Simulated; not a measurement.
The gradient vanishes at this geometry of [ZrFCl2]+.

```xyz
4

Zr     0.1105     0.0000     0.0000
F      1.9751     0.0000     0.0000
Cl    -1.0427     1.9674     0.0000
Cl    -1.0427    -1.9674     0.0000
```
Charge +1, spin multiplicity 1.

Task: Is this stationary point a minimum or a saddle point for PBE-D3(BJ)/def2-TZVP with def2 ECPs, restricted as run? Give the evidence from the Hessian.

Result: First-order saddle, 94i cm⁻¹. Modes (cm⁻¹): 94i, 99, 141, 425, 479, 718. The lowest imaginary mode moves mainly F2, Zr1. Stepping along it and relaxing lowers the energy by 4.56 kcal/mol: the bonds are kept, in a shape that is pyramidal, angles summing to 323° (that point against this one: sorted bond angles differing by up to 13°), and the point group is then Cs (minimum). The finite-difference Hessian keeps the D3 coordination weights fixed.
